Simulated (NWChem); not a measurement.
System: InNH₃ClF₂; SMILES of its parts N.[F][In]([F])[Cl]

NWChem input:

```
start job
memory heap 200 mb stack 900 mb global 1100 mb
geometry units angstroms noautoz
  In    -0.000018    -0.212438     0.298271
  F      1.665223    -0.899125     1.072860
  F     -1.663898    -0.899844     1.075154
  Cl    -0.001214     1.885134    -0.735054
  N     -0.000914    -1.724814    -1.418388
  H     -0.001198    -1.309539    -2.350359
  H     -0.829511    -2.314571    -1.324113
  H      0.827623    -2.314767    -1.324813
end
basis spherical
  * library def2-svp
end
ecp
  In library def2-ecp
end
dft
  xc m06-l
  iterations 150
  mulliken
end
task dft energy
```

Excerpt of the output:

```
             Northwest Computational Chemistry Package (NWChem) 7.3.0
             --------------------------------------------------------

 CS  symmetry detected

                             Geometry "geometry" -> ""
                             -------------------------

 Output coordinates in angstroms (scale by  1.889725989 to convert to a.u.)

  No.       Tag          Charge          X              Y              Z
 ---- ---------------- ---------- -------------- -------------- --------------
    1 In                  49.0000     0.18617906    -0.15467205     0.00000000
    2 F                    9.0000     0.66852348    -1.07181084     1.66456093
    3 F                    9.0000     0.66852348    -1.07181084    -1.66456093
    4 Cl                  17.0000    -0.03783324     2.17285642     0.00000000
    5 N                    7.0000    -1.95465126    -0.96154602     0.00000000
    6 H                    1.0000    -2.67930870    -0.24328786     0.00000000
    7 H                    1.0000    -2.07558188    -1.54646187    -0.82856701
    8 H                    1.0000    -2.07558188    -1.54646187     0.82856701

 Effective nuclear repulsion energy (a.u.)     655.4627988994

      Symmetry information
      --------------------

 Group name             Cs
 Group number              2
 Group order               2
 No. of unique centers     6

                                 NWChem DFT Module
                                 -----------------

 Summary of "ao basis" -> "ao basis" (spherical)
 ------------------------------------------------------------------------------
       Tag                 Description            Shells   Functions and Types
 ---------------- ------------------------------  ------  ---------------------
 In                         def2-svp                10       26   4s4p2d
 F                          def2-svp                 6       14   3s2p1d
 Cl                         def2-svp                 8       18   4s3p1d
 N                          def2-svp                 6       14   3s2p1d
 H                          def2-svp                 3        5   2s1p

      Symmetry analysis of basis
      --------------------------

        a'         64
        a"         37

            General Information
            -------------------
          SCF calculation type: DFT
          Wavefunction type:  closed shell.
          No. of atoms     :     8
          No. of electrons :    66
           Alpha electrons :    33
            Beta electrons :    33
          Charge           :     0
          Spin multiplicity:     1
          Use of symmetry is: on ; symmetry adaption is: on
          Maximum number of iterations: 150
          AO basis - number of functions:   101
                     number of shells:    45
          Convergence on energy requested:  1.00D-06
          Convergence on density requested:  1.00D-05
          Convergence on gradient requested:  5.00D-04

              XC Information
              --------------
                        M06-L Method XC Functional
                         M06-L Exchange Functional  1.000
                       M06-L Correlation Potential  1.000

             Grid Information
             ----------------
          Grid used for XC integration:  medium
          Radial quadrature: Mura-Knowles
          Angular quadrature: Lebedev.
          Tag              B.-S. Rad. Rad. Pts. Rad. Cut. Ang. Pts.
          ---              ---------- --------- --------- ---------
          In                  1.55      123          10.0       590
          F                   0.50       49          10.0       434
          Cl                  1.00       88          11.0       590
          N                   0.65       49          10.0       434
          H                   0.35       45          11.0       434
          Grid pruning is: on
          Number of quadrature shells:   399
          Spatial weights used:  Erf1

      Superposition of Atomic Density Guess
      -------------------------------------

 Sum of atomic energies:        -931.70086244

      Non-variational initial energy
      ------------------------------

 Total energy =    -903.393824
 1-e energy   =   -2022.173575
 2-e energy   =     768.217749
 HOMO         =      -0.425316
 LUMO         =      -0.086653

      Symmetry analysis of molecular orbitals - initial
      -------------------------------------------------

  Numbering of irreducible representations:

     1 a'          2 a"

  Orbital symmetries:

     1 a'          2 a'          3 a"          4 a'          5 a'
     6 a'          7 a'          8 a"          9 a'         10 a'
    11 a"         12 a'         13 a'         14 a"         15 a'
    16 a'         17 a"         18 a'         19 a"         20 a'
    21 a'         22 a'         23 a"         24 a'         25 a"
    26 a'         27 a'         28 a"         29 a"         30 a'
    31 a'         32 a"         33 a'         34 a'         35 a'
    36 a"         37 a'         38 a'         39 a'         40 a"
    41 a'         42 a'         43 a"

     ---------------------------------------------
      Total Density - Mulliken Population Analysis
     ---------------------------------------------

    Atom       Charge   Shell Charges
 -----------   ------   -------------------------------------------------------
    1 In  21    19.29   2.59 -0.60  0.50  0.14  3.24  2.76  0.42  0.13  9.74  0.38
    2 F    9     9.77   1.99  1.16  0.81  3.57  2.24  0.00
    3 F    9     9.77   1.99  1.16  0.81  3.57  2.24  0.00
    4 Cl  17    17.51   2.00  1.99  1.23  0.72  5.94  2.16  3.45  0.01
    5 N    7     7.42   1.99  1.00  0.42  2.43  1.58  0.01
    6 H    1     0.75   0.58  0.12  0.04
    7 H    1     0.75   0.59  0.12  0.04
    8 H    1     0.75   0.59  0.12  0.04

   convergence    iter        energy       DeltaE   RMS-Dens  Diis-err
 ---------------- ----- ----------------- --------- --------- ---------
 d= 0,ls=0.0,diis     1   -906.3474776041 -1.26D+03  2.90D-02  1.21D+00
 d= 0,ls=0.0,diis     2   -905.6967046434  6.51D-01  1.97D-02  8.28D+00
 d= 0,ls=0.0,diis     3   -906.4920647655 -7.95D-01  3.53D-03  3.37D-02
 d= 0,ls=0.0,diis     4   -906.4936759322 -1.61D-03  1.64D-03  2.69D-02
 d= 0,ls=0.0,diis     5   -906.4954493532 -1.77D-03  5.91D-04  1.37D-03
  Resetting Diis
 d= 0,ls=0.0,diis     6   -906.4958651559 -4.16D-04  4.09D-04  2.04D-04
 d= 0,ls=0.0,diis     7   -906.4959457698 -8.06D-05  5.97D-05  8.30D-06
 d= 0,ls=0.0,diis     8   -906.4959447341  1.04D-06  3.38D-05  2.05D-05
 d= 0,ls=0.0,diis     9   -906.4959468222 -2.09D-06  6.11D-06  1.03D-06
 d= 0,ls=0.0,diis    10   -906.4959469131 -9.09D-08  1.13D-06  2.65D-08

         Total DFT energy =     -906.495946913127
      One electron energy =    -2026.209023734069
           Coulomb energy =      843.423238246756
    Exchange-Corr. energy =      -74.272163137697
 Nuclear repulsion energy =      350.562001711882

 Numeric. integr. density =       65.999985675181

                  Occupations of the irreducible representations
                  ----------------------------------------------

                     irrep           alpha         beta
                     --------     --------     --------
                     a'               22.0         22.0
                     a"               11.0         11.0

                       DFT Final Molecular Orbital Analysis
                       ------------------------------------

 Vector   31  Occ=2.000000D+00  E=-2.957716D-01  Symmetry=a'
              MO Center=  5.3D-01, -5.0D-01, -1.3D-10, r^2= 4.4D+00
   Bfn.  Coefficient  Atom+Function         Bfn.  Coefficient  Atom+Function
  ----- ------------  ---------------      ----- ------------  ---------------
    31      0.396482  2 F  py                45      0.396482  3 F  py
    34     -0.280439  2 F  py                48     -0.280439  3 F  py
    66     -0.259193  4 Cl py                63     -0.197109  4 Cl py
    19      0.163539  1 In d  0              60     -0.115489  4 Cl py
    32      0.097287  2 F  pz                46     -0.097287  3 F  pz

 Vector   32  Occ=2.000000D+00  E=-2.781960D-01  Symmetry=a'
              MO Center= -3.6D-02,  2.0D+00, -3.1D-12, r^2= 1.6D+00
   Bfn.  Coefficient  Atom+Function         Bfn.  Coefficient  Atom+Function
  ----- ------------  ---------------      ----- ------------  ---------------
    65      0.632556  4 Cl px                62      0.453704  4 Cl px
    59      0.266225  4 Cl px                17     -0.097554  1 In d -2
    66      0.063794  4 Cl py                30      0.054727  2 F  px
    44      0.054727  3 F  px                14      0.050692  1 In px
    76     -0.049555  5 N  px                75      0.048232  5 N  s

 Vector   33  Occ=2.000000D+00  E=-2.747966D-01  Symmetry=a"
              MO Center=  1.0D-04,  2.0D+00,  9.1D-15, r^2= 1.8D+00
   Bfn.  Coefficient  Atom+Function         Bfn.  Coefficient  Atom+Function
  ----- ------------  ---------------      ----- ------------  ---------------
    67      0.632234  4 Cl pz                64      0.455322  4 Cl pz
    61      0.266722  4 Cl pz                18     -0.108498  1 In d -1
    31      0.084885  2 F  py                45     -0.084885  3 F  py
    34     -0.064646  2 F  py                48      0.064646  3 F  py
    16      0.063411  1 In pz                32     -0.055098  2 F  pz

 Vector   34  Occ=0.000000D+00  E=-7.761527D-02  Symmetry=a'
              MO Center=  2.5D-01,  4.4D-02, -1.5D-15, r^2= 4.0D+00
   Bfn.  Coefficient  Atom+Function         Bfn.  Coefficient  Atom+Function
  ----- ------------  ---------------      ----- ------------  ---------------
     3      0.736869  1 In s                  4      0.578332  1 In s
     1     -0.416333  1 In s                 66      0.392403  4 Cl py
    75     -0.357008  5 N  s                 63      0.208472  4 Cl py
    32     -0.187922  2 F  pz                46      0.187922  3 F  pz
    58     -0.179818  4 Cl s                 35      0.166602  2 F  pz

 Vector   35  Occ=0.000000D+00  E=-6.226340D-03  Symmetry=a'
              MO Center= -1.5D+00, -7.0D-01, -2.3D-13, r^2= 5.9D+00
   Bfn.  Coefficient  Atom+Function         Bfn.  Coefficient  Atom+Function
  ----- ------------  ---------------      ----- ------------  ---------------
    75      1.142885  5 N  s                 88     -0.584396  6 H  s
    93     -0.479658  7 H  s                 98     -0.479658  8 H  s
    14      0.356717  1 In px                74      0.280006  5 N  s
    11      0.246275  1 In px                 3      0.219582  1 In s
    79     -0.153667  5 N  px                65     -0.146613  4 Cl px

 Vector   36  Occ=0.000000D+00  E= 5.248956D-02  Symmetry=a"
              MO Center=  1.5D-02,  6.9D-02,  6.6D-11, r^2= 6.2D+00
   Bfn.  Coefficient  Atom+Function         Bfn.  Coefficient  Atom+Function
  ----- ------------  ---------------      ----- ------------  ---------------
    16      0.928118  1 In pz                13      0.312757  1 In pz
    29     -0.246573  2 F  s                 43      0.246573  3 F  s
    67     -0.247674  4 Cl pz                64     -0.133542  4 Cl pz
    23      0.121503  1 In d -1              18     -0.104254  1 In d -1
    78      0.103389  5 N  pz                10     -0.101970  1 In pz

     ---------------------------------------------
      Total Density - Mulliken Population Analysis
     ---------------------------------------------

    Atom       Charge   Shell Charges
 -----------   ------   -------------------------------------------------------
    1 In  21    19.93   2.60 -0.60  0.72  0.01  3.24  2.77  0.77  0.17  9.71  0.54
    2 F    9     9.48   1.99  1.15  0.83  3.29  2.23  0.00
    3 F    9     9.48   1.99  1.15  0.83  3.29  2.23  0.00
    4 Cl  17    17.36   2.00  1.99  1.23  0.75  5.93  2.12  3.34  0.01
    5 N    7     7.31   1.99  1.01  0.44  2.43  1.44  0.01
    6 H    1     0.81   0.70  0.07  0.05
    7 H    1     0.81   0.70  0.07  0.05
    8 H    1     0.81   0.70  0.07  0.05

     -------------------------------------------
      Total Density - Lowdin Population Analysis
     -------------------------------------------

    Atom       Charge   Shell Charges
 -----------   ------   -------------------------------------------------------
    1 In  21    20.57   1.37  0.53  0.56  0.27  3.03  2.84  0.94  0.42  9.46  1.15
    2 F    9     9.34   1.98  1.05  0.80  3.18  2.34  0.00
    3 F    9     9.34   1.98  1.05  0.80  3.18  2.34  0.00
    4 Cl  17    17.11   2.00  1.96  1.04  0.80  5.82  2.24  3.22  0.01
    5 N    7     6.97   1.97  0.71  0.41  2.20  1.66  0.03
    6 H    1     0.89   0.59  0.18  0.12
    7 H    1     0.89   0.59  0.18  0.12
    8 H    1     0.89   0.59  0.18  0.12

     Multipole analysis of the density
     ---------------------------------

     L   x y z        total         alpha         beta         nuclear
     -   - - -        -----         -----         ----         -------
     0   0 0 0     -0.000000    -33.000000    -33.000000     66.000000

     1   1 0 0     -2.289901      3.780633      3.780633     -9.851167
     1   0 1 0     -0.712549     -4.448304     -4.448304      8.184058
     1   0 0 1      0.000000      0.000000      0.000000      0.000000

     2   2 0 0    -28.790955   -106.058057   -106.058057    183.325159
     2   1 1 0      5.765293     -6.630813     -6.630813     19.026920
     2   1 0 1      0.000000      0.000000      0.000000      0.000000
     2   0 2 0    -41.709789   -222.185899   -222.185899    402.662009
     2   0 1 1      0.000000      0.000000      0.000000      0.000000
     2   0 0 2    -44.183481   -113.594518   -113.594518    183.005555
```

Level: M06-L/def2-SVP with def2 effective core potentials on In. Geometry: optimised at PBE0/def2-SVP. No frequency run checked for a minimum. def2 effective core potentials on In; no spin-orbit coupling.
